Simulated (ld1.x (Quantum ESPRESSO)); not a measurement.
What one change does to a pseudopotential (astatine (At), ultrasoft)

ld1.x (Quantum ESPRESSO) 7.5 input, shortened:

```
&input
   title='At', zed=85., rel=1, dft='PBE', iswitch=3,
   config='[Xe] 4f14 5d10 6s2 6p3.5 6d-2'
 /
 &inputp
   pseudotype=3, tm=.true., lloc=-1, rcloc=1.80,
   nlcc=.true., new_core_ps=.true., rcore=1.45
 /
5
6S  1  0   2.00   0.00  1.30  1.75  0.0
6S  1  0   0.00   2.20  1.30  1.75  0.0
6P  2  1   3.50   0.00  1.60  2.10  0.0
6P  2  1   0.00   0.35  1.60  2.10  0.0
6D  3  2  -2.00   0.35  2.15  2.25  0.0
 &test
   configts(1)='6s2 6p3.5'
 /
```

All-electron outer shells of the reference configuration (PBE, scalar-relativistic, ld1.x):

```json
{"shell": "6s", "level (eV)": "-32.46", "outermost node (bohr)": "0.93", "outermost maximum (bohr)": "1.70"}
{"shell": "6p", "level (eV)": "-18.68", "outermost node (bohr)": "1.07", "outermost maximum (bohr)": "2.11"}
```

Change: all radii but the core radius scaled by about 1.06 (s 1.84, p 2.22, d 2.38 bohr, rcut 1.38/1.70/2.28); local potential all-electron potential smoothed inside 1.90 bohr (lloc = -1).

Cutoffs: the cutoffs (Ry, on a coarse ladder) from which the occupation-weighted sum of valence levels, in a spherical-Bessel basis at the reference potential, stays within 10 and 1 mRy of its value at 400 Ry; they do not see the model core or the augmentation charge, which bear on the density cutoff. Errors are all-electron minus pseudo energies relative to the spin-unpolarised reference configuration.

Q: What does the change do?

A: The potential gets softer (15 Ry and 30 Ry → 12 Ry and 25 Ry); of the 7 tests that both files solve, the error grows in 0 and shrinks in 3 by more than 15 % and 0.3 meV (median size 9.7 → 9.3 meV); neither file shows a bound ghost. A larger radius leaves more room for a smooth pseudo-wave, so fewer plane waves are needed. That the errors move this way runs against the usual rule that smaller radii transfer better.

```csv
quantity,base,changed
"cutoff, loose",15 Ry,12 Ry
"cutoff, tight",30 Ry,25 Ry
loose cutoff by channel (10 mRy a level),"s 12 Ry, p 6 Ry","s 10 Ry, p 6 Ry"
bound ghosts,none,none
"error for 6s2 6p5, meV [ΔE -18.76 eV]",-7.0,-5.9
"error for 6s2 6p4, meV [ΔE -8.28 eV]",+1.2,+1.4
"error for 6s2 6p3, meV [ΔE 10.43 eV]",-9.7,-9.3
"error for 6s2 6p1, meV [ΔE 75.17 eV]",-238,-225
"error for 6s1 6p5, meV [ΔE 5.26 eV]",-32,-19
"error for 6s2 6p2, meV [ΔE 38.05 eV]",-74,-70
"error for 6s2 6p4.5, meV [ΔE -14.49 eV]",-2.1,-1.5
lowest overlap eigenvalue by channel,"s 0.62, p 0.50, d 1.00","s 0.52, p 0.44, d 1.00"
```

Cost: two timed runs behind this took 1.9 s of wall time each, on one thread (processor not recorded).
